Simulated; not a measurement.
Species: Og. Configuration: [Rn] 5f14 6d10 7s2 7p6 (a chosen configuration; the ground configuration is not known). All-electron calculation, non-relativistic Kohn-Sham, exchange-only LDA, spin-polarised, spherical densities, point nucleus; relativity is left out, which matters for an element this heavy. Program: a radial shooting solver on a logarithmic mesh with Libxc functionals.

Normalised radial functions P(r) = r R(r), r in bohr:

```
   r/bohr * 6p, o 6d, + 7s (the largest magnitude, 1.19, reaches the edge; | marks zero, & curves that meet)
 0.001105                             &+
 0.001296                             &+
 0.001509                             &+
 0.001771                             &+
 0.002078                             &+
 0.002439                             &+
 0.002862                             &+
 0.003332                             &+
  0.00391                             o&
 0.004588                             o&
 0.005385                             o*+
 0.006268                             o*+
 0.007356                             o &
 0.008633                             o+*
  0.01013                             o+ *
  0.01189                             o+ *
  0.01384                             |&  *
  0.01624                             +o   *
  0.01906                            +|o   *
  0.02237                            +| o   *
  0.02625                           + | o   *
  0.03056                           + |  o  *
  0.03586                          +  |   o*
  0.04208                           + |  * o
  0.04938                            +*     o
  0.05795                          *  +      o
  0.06746                       *     |+     o
  0.07917                     *       |  +  o
   0.0929                     *       |  +o
    0.109                       *     |o +
   0.1279                          o* |+
   0.1489                       o    +|   *
   0.1748                    o     +  |        *
   0.2051                    o   +    |          *
   0.2407                       o +   |        *
   0.2825                            +o *
   0.3288                      *      |  +  o
   0.3859               *             |     +     o
   0.4528              *              |     +      o
   0.5314                    *        | +      o
   0.6236                          +  |o*
    0.726                     &       |             *
    0.852            o       +        |                      *
   0.9998      o               +      |                          *
    1.173     o                      +|                        *
    1.366       o                     |      +           *
    1.603            o                |            &
    1.881                 o           |      *         +
    2.207                      o      |  *              +
     2.59                         o   |*              +
    3.016                           o *           +
    3.539                            o*       +
    4.153                             &    +
    4.873                             &  +
    5.719                             &+
    6.658                             &
    7.813                             &
    9.169                             &
```

6p: eigenvalue -98.365 eV, 4 radial nodes at r = 0.0500, 0.134, 0.291, 0.607 bohr, <r> = 1.08 bohr, 90 % of the charge inside 1.52 bohr. 6d: eigenvalue -43.921 eV, 3 radial nodes at r = 0.115, 0.284, 0.639 bohr, <r> = 1.27 bohr, 90 % of the charge inside 1.83 bohr. 7s: eigenvalue -13.870 eV, 6 radial nodes at r = 0.0161, 0.0589, 0.141, 0.290, 0.572, 1.19 bohr, <r> = 2.36 bohr, 90 % of the charge inside 3.39 bohr.

Time and hardware: the run behind this took 0.38 s of wall time on one thread (processor not recorded).
